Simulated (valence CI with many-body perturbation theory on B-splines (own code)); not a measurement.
# Og103+: key properties

Computed by valence CI with perturbative core correlation (CI+MBPT): five valence electrons over a frozen Dirac-Fock core [Ne], radial functions for each j: 11 s, 11 p, 10 d, 8 f, 5 g, 2 h, with the one-electron correlation potential Σ1 (screened to all orders), the two-electron term Σ2, the three-electron term Σ3, Breit, model QED; selected single and double excitations, second order for the rest, scaled by the run's own slope (own B-spline code, finite nucleus).

No measured spectrum was set against this ion. As an estimate, large intervals hold to a few tenths of a per cent, small ones and those within an open d or f shell to about a per cent. Among the levels kept, up to 4400 cm⁻¹ of a level comes from second order outside the variational space, and about a tenth of that is noise between levels of different J, which matters for small intervals. The start configuration was taken from a lighter ion of the sequence.

Levels are named by their leading jj configuration (3d3/2^4 stands for four electrons in 3d with j = 3/2), which in mixed levels can hold well under half, so a name can repeat and another be missing.

Rates and lifetimes use the calculated energies. Strong lines usually hold to 10 to 20 %, long lifetimes can be off by a factor of two.

(1) What is the ground level?

(2) What is the ionisation energy?

(3) Among levels below 78136 × 10³ cm⁻¹, which E1 lines absorb most strongly from the ground level?

(4) Where does the other parity begin?

(5) Name the longest-lived excited levels whose lifetime is computed, and their main decay.

(6) How well does LS coupling describe the low levels?

Results:

(1) (3s^2 3p1/2^2 3p3/2) J=3/2, composition 50 % 3s²3p³ ²P° + 28 % 3s²3p³ ²D° + 23 % 3s²3p³ ⁴S°, g = 1.298.

(2) 18191 eV.

(3) to (3s^2 3p1/2 3p3/2 3d3/2) J=3/2 at 0.2712 nm, f = 0.839; to (3s^2 3p1/2 3p3/2 3d3/2) J=5/2 at 0.2729 nm, f = 0.606; to (3s^2 3p1/2^2 4d5/2) J=5/2 at 0.1437 nm, f = 0.381.

(4) At (3s^2 3p1/2^2 3d3/2) J=3/2, 3427.7 × 10³ cm⁻¹.

(5) (3s^2 3p1/2^2 3d3/2) J=3/2 at 3427.7 × 10³ cm⁻¹ lives 26.8 ps, mostly by E1 to (3s^2 3p1/2^2 3p3/2) J=3/2; (3s^2 3p1/2 3p3/2 3d5/2) J=9/2 at 41674 × 10³ cm⁻¹ lives 16.4 ps, mostly by E2 to (3s^2 3p1/2^2 3d5/2) J=5/2; (3s^2 3p1/2 3p3/2 3d3/2) J=7/2 at 36091 × 10³ cm⁻¹ lives 13.4 ps, mostly by E2 to (3s^2 3p1/2^2 3d3/2) J=3/2.

(6) Among the lowest 20 levels the leading LS term, summed over configurations, holds 51 % on average. For single configurations the figures are 49 % in LS and 94 % in jj coupling. Terms mix most in the J = 5/2 level at 38709 × 10³ cm⁻¹, where the leading one holds 29 %.

The run behind this took 3 min of wall time on one thread of Arm Neoverse V1. The host was shared, so the time is rough.
